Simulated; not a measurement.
Species: Hs II. Configuration: [Rn] 5f14 6d5 7s1.5 7p0.5 (fractional occupations, a model configuration). All-electron calculation, scalar-relativistic Kohn-Sham, PBEsol, spin-polarised, spherical densities, finite nucleus; open shells are filled with parallel spins first (spin-orbit coupling, left out, can overturn this in heavy ions); Fermi nuclear charge, rms radius 5.97 fm (estimated from 0.836 A^(1/3) + 0.57 fm). Program: a radial shooting solver on a logarithmic mesh with Libxc functionals.

Radial electron density D(r) = 4 pi r^2 rho(r):

| r (bohr) | D(r) (e/bohr) | spin D(r) |
|---|---|---|
| 0.001236 | 67.27 | 0.00113 |
| 0.001701 | 90.32 | 0.00144 |
| 0.002362 | 117.0 | 0.00173 |
| 0.003253 | 142.5 | 0.00183 |
| 0.004515 | 161.7 | 0.00159 |
| 0.006268 | 166.7 | 0.000843 |
| 0.008632 | 156.3 | -0.000193 |
| 0.01198 | 142.4 | -0.000601 |
| 0.0165 | 149.9 | 0.00187 |
| 0.02291 | 190.0 | 0.0119 |
| 0.03155 | 223.0 | 0.0380 |
| 0.04379 | 201.9 | 0.0957 |
| 0.06079 | 177.3 | 0.168 |
| 0.08372 | 213.2 | 0.139 |
| 0.1162 | 200.5 | -0.0141 |
| 0.16 | 148.4 | 0.0964 |
| 0.2222 | 170.4 | 0.287 |
| 0.306 | 117.4 | 0.0136 |
| 0.4247 | 66.20 | 0.426 |
| 0.5896 | 64.92 | 0.429 |
| 0.812 | 39.52 | 0.00509 |
| 1.127 | 20.52 | 1.87 |
| 1.552 | 9.730 | 3.49 |
| 2.155 | 4.050 | 2.67 |
| 2.968 | 1.541 | 1.12 |
| 4.119 | 0.3640 | 0.265 |
| 5.719 | 0.04853 | 0.0397 |
| 7.875 | 0.003474 | 0.00326 |

D(r) has 5 maxima, at r = 0.00588, 0.0331, 0.0952, 0.226, 0.519 bohr, and minima at 0.0131, 0.0584, 0.164, 0.439 bohr, inside which lie 1.78, 10.54, 30.35, 63.01 electrons.

The run behind this needed 0.47 s on one thread (processor not recorded).
